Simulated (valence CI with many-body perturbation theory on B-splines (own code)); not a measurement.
## E1 transitions of Db⁺

Computed by configuration interaction combined with many-body perturbation theory (CI+MBPT): four valence electrons over a frozen Dirac-Fock core [Rn] 5f14, a basis of 7 s, 7 p, 8 d, 6 f, 4 g, 1 h functions for each j, with the one-electron correlation potential Σ1, the two-electron term Σ2, the three-electron term Σ3, Breit, model QED; selected CI, second order for the rest, scaled by the run's own slope (own B-spline code, finite nucleus).

For open d shells near neutrality this method errs by about 400 cm⁻¹ on average, and by 1,000 to 3,000 in the worst levels. Among the levels kept, up to 400 cm⁻¹ of a level comes from second order outside the variational space, and about a tenth of that is noise between levels of different J, which matters for small intervals.

Lines 1 to 50 of 574 in falling wavelength, among levels below 78872 cm⁻¹, chosen from the strongest by gf and those to the six lowest levels. Wavelengths and rates use the calculated energies, so an error of 400 cm⁻¹ moves a line at 5489 Å by 2.2 % and its rate by three times that or more. Electric multipoles are in the length gauge, E1 and E2 with the static RPA response of the core. Weak lines are less certain than strong ones. Lines between different terms over intervals too small for the method are left out, as are lines whose strength nearly cancels. Where a level lies close to another of its J and parity, the split of strength between their lines is uncertain. The highest levels of a list are the least certain.

Names give the largest LS component (configuration and term), which can be under half, so a name can repeat, a term be missing and a line seem to break the LS rules; names also repeat where a configuration has a term twice. Letters in brackets count levels of one name in rising energy.

```tsv
λ vac (Å)	Upper	Lower	A (s⁻¹)	S (a.u.) with core polarisation	S without
5489	6d 7s2 8s 3D_2	6d2 7s 7p 3G°_3 [d]	7.03e+06	2.87e+00	2.83e+00
4494	6d3 7p 3I°_6	6d4 3H_6	5.80e+06	3.38e+00	4.39e+00
4455	6d2 7s 8s 5F_3	6d2 7s 7p 3G°_3 [d]	6.76e+06	2.06e+00	2.07e+00
4373	6d3 7p 3G°_3	6d4 3H_4	6.32e+06	1.83e+00	1.97e+00
4327	6d 7s2 7p 3D°_1	6d2 7s2 3P_0	5.80e+06	6.96e-01	8.86e-01
4302	6d3 7p 3I°_6	6d4 3H_5	5.04e+06	2.58e+00	3.22e+00
4298	6d 7s2 7p 3D°_2 [a]	6d3 7s 5F_1	6.05e+06	1.19e+00	1.56e+00
4245	6d2 7s 7p 5G°_4	6d3 7s 5F_3	5.34e+06	1.81e+00	2.34e+00
4203	6d2 7s 7p 5G°_3 [b]	6d3 7s 5F_2	8.11e+06	2.08e+00	2.70e+00
4192	6d2 7s 8s 5F_3	6d2 7s 7p 3G°_3 [c]	7.75e+06	1.97e+00	1.93e+00
4186	6d2 7s 7p 3H°_4	6d3 7s 5P_3	6.20e+06	2.02e+00	2.53e+00
4134	6d2 7s 7p 5G°_5 [a]	6d3 7s 5F_5	6.55e+06	2.51e+00	3.30e+00
4131	6d3 7p 5D°_3 [b]	6d4 3G_3	8.01e+06	1.95e+00	2.26e+00
4040	6d2 7s 8s 5F_1	6d2 7s 7p 5D°_1 [b]	2.70e+07	2.64e+00	2.55e+00
4034	6d2 7s 7p 5F°_2	6d3 7s 5F_2	1.05e+07	1.71e+00	2.14e+00
4018	6d 7s2 7p 3D°_2 [a]	6d2 7s2 3P_1	4.27e+06	6.84e-01	9.04e-01
3999	6d3 7p 3G°_4	6d4 3H_5	1.58e+07	4.47e+00	4.98e+00
3983	6d3 7p 5F°_4 [b]	6d4 3H_4	8.89e+06	2.50e+00	2.99e+00
3975	6d2 7s 8s 5F_2	6d2 7s 7p 5D°_1 [b]	1.68e+07	2.60e+00	2.52e+00
3957	6d2 7s 8s 5F_3	6d2 7s 7p 3F°_4 [a]	4.87e+07	1.04e+01	1.03e+01
3944	6d2 7s 8s 5F_1	6d2 7s 7p 5D°_0 [b]	2.78e+07	2.52e+00	2.48e+00
3912	6d3 7p 3G°_3	6d4 5D_4	1.08e+07	2.23e+00	2.49e+00
3911	6d2 7s 7p 5D°_4 [c]	6d3 7s 3F_4 [b]	8.69e+06	2.31e+00	2.76e+00
3907	6d2 7s 7p 3D°_3 [a]	6d3 7s 3F_4 [b]	9.54e+06	1.97e+00	2.28e+00
3903	6d2 7s 7p 3G°_4 [d]	6d3 7s 1G_4	1.02e+07	2.68e+00	3.19e+00
3872	6d2 7s 7p 5D°_4 [a]	6d3 7s 5F_4 [b]	7.42e+06	1.91e+00	2.49e+00
3860	6d2 7s 8s 5F_1	6d3 7p 3D°_1 [a]	2.39e+07	2.04e+00	2.03e+00
3826	6d3 7p 3F°_2 [b]	6d4 3G_3	2.24e+07	3.10e+00	3.50e+00
3782	6d2 7s 8s 5F_2	6d2 7s 7p 5D°_2 [c]	1.93e+07	2.57e+00	2.49e+00
3769	6d2 7s 7p 3D°_3 [d]	6d3 7s 3D_3 [b]	1.81e+07	3.35e+00	3.66e+00
3765	6d 7s2 8s 3D_2	6d 7s2 7p 3F°_3 [b]	7.71e+07	1.02e+01	9.91e+00
3761	6d2 7s 7p 5F°_1	6d3 7s 5F_1	9.85e+06	7.75e-01	9.56e-01
3697	6d3 7p 1F°_3	6d4 3H_4	1.01e+07	1.76e+00	2.07e+00
3686	6d2 7s 7p 5G°_5 [b]	6d3 7s 3G_4	6.72e+06	1.83e+00	2.29e+00
3670	6d3 7p 5D°_3 [b]	6d4 3H_4	1.72e+07	2.93e+00	3.28e+00
3657	6d2 7s 7p 5D°_4 [a]	6d3 7s 5F_4 [a]	9.21e+06	2.00e+00	2.48e+00
3649	6d2 7s 8s 5F_3	6d2 7s 7p 3H°_4	2.26e+07	3.79e+00	3.73e+00
3641	6d2 7s 8s 5F_2	6d2 7s 7p 5D°_3 [a]	3.41e+07	4.06e+00	3.96e+00
3638	6d3 7p 5D°_1 [a]	6d3 7s 1D_2 [a]	2.58e+07	1.84e+00	2.16e+00
3628	6d2 7s 7p 3G°_4 [d]	6d3 7s 1H_5	1.08e+07	2.28e+00	2.66e+00
3609	6d2 7s 7p 3G°_5 [a]	6d3 7s 3F_4 [b]	1.35e+07	3.46e+00	3.90e+00
3599	6d2 7s 7p 5G°_3 [b]	6d2 7s2 3P_2	3.50e+06	5.64e-01	7.39e-01
3594	6d2 7s 8s 5F_2	6d3 7p 5G°_2 [a]	1.50e+07	1.72e+00	1.70e+00
3590	6d2 7s 8s 5F_3	6d2 7s 7p 5D°_3 [a]	1.62e+07	2.58e+00	2.51e+00
3582	6d2 7s 7p 3G°_4 [d]	6d3 7s 1F_3	1.06e+07	2.16e+00	2.54e+00
3568	6d3 7p 5G°_2 [b]	6d3 7s 3G_3	1.38e+07	1.55e+00	1.84e+00
3564	6d2 7s 7p 3H°_5	6d3 7s 3F_4 [a]	7.46e+06	1.83e+00	2.32e+00
3560	6d 7s2 7p 3F°_3 [a]	6d3 7s 5F_3	1.75e+07	2.72e+00	3.39e+00
3545	6d 7s2 8s 3D_1	6d 7s2 7p 3P°_1	7.91e+07	5.22e+00	5.08e+00
3544	6d2 7s 7p 5F°_1	6d2 7s2 3P_1	1.73e+07	1.14e+00	1.39e+00
```

Time and hardware: the run behind this took 6.7 min of wall time on one thread of Intel Xeon at 2.3 GHz. The host was shared with other jobs, which can slow a run.
